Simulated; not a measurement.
All-electron atom: Am3+ in [Xe] 4f14 5d10 5f6.25 6s1.75 6p6 (fractional occupations, a model configuration). Method: Dirac Kohn-Sham, PBE, spin-unpolarised, spherical densities, finite nucleus; open shells fill j = l - 1/2 first; Fermi nuclear charge, rms radius 5.9048 fm; computed with a radial shooting solver on a logarithmic mesh with Libxc functionals.

Normalised radial functions P(r) = r R(r) (large component), r in bohr:

r,5d5/2,6p3/2,5f5/2
0.001486,0.0001,0.0028,0.0000
0.001982,0.0001,0.0047,0.0000
0.002665,0.0003,0.0080,0.0000
0.003583,0.0007,0.0133,0.0000
0.004779,0.0015,0.0215,0.0000
0.006425,0.0033,0.0346,0.0000
0.008639,0.0074,0.0539,0.0001
0.01161,0.0159,0.0805,0.0003
0.01549,0.0328,0.1126,0.0008
0.02083,0.0659,0.1463,0.0023
0.028,0.1255,0.1666,0.0060
0.03765,0.2210,0.1502,0.0154
0.05021,0.3458,0.0757,0.0360
0.06751,0.4704,-0.0607,0.0800
0.09076,0.4996,-0.1975,0.1609
0.122,0.3100,-0.2119,0.2835
0.1628,-0.1182,-0.0278,0.4163
0.2188,-0.5959,0.2471,0.4874
0.2942,-0.6778,0.2915,0.3806
0.3924,-0.1326,-0.0384,0.0531
0.5276,0.7472,-0.4314,-0.4235
0.7093,1.2634,-0.3527,-0.8247
0.9536,1.0966,0.2299,-0.9617
1.272,0.6061,0.7721,-0.8414
1.71,0.2096,0.8803,-0.5871
2.299,0.0429,0.5926,-0.3284
3.091,0.0046,0.2488,-0.1422
4.123,0.0002,0.0635,-0.0452
5.543,0.0000,0.0078,-0.0084

5d5/2: eigenvalue -133.84 eV, 2 radial nodes at r = 0.152, 0.411 bohr, <r> = 0.836 bohr, 90 % of the charge inside 1.22 bohr. 6p3/2: eigenvalue -45.727 eV, 4 radial nodes at r = 0.0598, 0.168, 0.383, 0.861 bohr, <r> = 1.75 bohr, 90 % of the charge inside 2.51 bohr. 5f5/2: eigenvalue -29.589 eV, 1 radial node at r = 0.407 bohr, <r> = 1.24 bohr, 90 % of the charge inside 1.98 bohr.

The run behind this took 0.26 s of wall time on one thread (processor not recorded).
